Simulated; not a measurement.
Relaxation path of Zn(Et)(OH) (intended: SMILES C[CH2][Zn][OH]) (positions of Zn1 and C3 exchanged). Calculation: PBE0/def2-TZVP, restricted.

```xyz
10

Zn    -0.9987    -0.2797    -1.0492
C      0.3554    -0.6655    -0.4662
C      1.0461     0.6467     0.8967
H      0.2617    -1.6218     0.0485
H      1.0632    -0.8088    -1.2785
H     -0.9467     0.6588    -1.5970
H     -1.7579    -0.1883    -0.2723
H     -1.3299    -1.0546    -1.7457
O      0.9046     1.3324     2.4868
H      1.4022     1.9808     2.9769
```
Charge 0, spin multiplicity 1.

Energy above the end point at the optimiser's evaluations (trial steps that it rejected included):

```
evaluation | kcal/mol
        1 | ############################## 597.21
        4 | ########## 192.44
        7 | ###### 113.17
       10 | ##### 99.54
       13 | ##### 97.54
       17 | #### 74.02
       20 | ## 40.88
       23 | ## 31.80
       26 | # 27.87
       29 | # 15.64
       32 |  2.40
       35 |  0.58
       38 |  0.13
       41 |  0.09
       44 |  0.15
       48 |  0.07
       51 |  0.06
       54 |  0.05
       57 |  1.17
       60 |  0.04
       63 |  0.04
       66 |  0.03
       69 |  0.02
       72 |  0.01
       75 |  0.01
       79 |  0.00
       82 |  0.00
       85 |  0.00
       88 |  0.00
       91 |  0.00
```

Distances along the way (Å):

```csv
evaluation,H6–H10,Zn1–C2,Zn1–O9,C3–H6
1,5.31,1.52,4.33,3.19
19,4.48,1.98,3.30,4.03
37,3.02,2.83,2.96,3.80
55,2.57,2.81,2.97,3.81
73,2.28,2.81,2.97,3.79
91,2.23,2.81,2.97,3.76
```

Outcome: it ends as a complex of C2H4OZn + H2 (closest contact H6···H10 2.2 Å); minimum of the loosely bound pieces (Cs). Distances between the pieces and their soft modes are only loosely converged. Another start of this set ends 63.2 kcal/mol lower at this level (the intended structure, SMILES C[CH2][Zn][OH]; C1).
